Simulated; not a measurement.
Harmonic frequencies (cm⁻¹) at PBE0-D4/def2-TZVP from the program: 58, 71, 310, 394, 515, 515, 554, 679, 745, 807, 939, 1919, 1933, 2206, 2216.

(1) Which molecule is it?
A. `[SiH3][AlH][Cl]`
B. `N=C(N)S`
C. `[AlH2][SiH2]Cl`
D. `ClBB[SeH]`

## Answers

(1) C.

Wall times of runs on species here: PBE0-D4/def2-TZVP vibrational analysis (4 runs), 29 s to 1.9 min each. They ran on 2 to 4 threads of various Arm Neoverse and Intel Xeon processors (where recorded). Some shared hosts; development build.
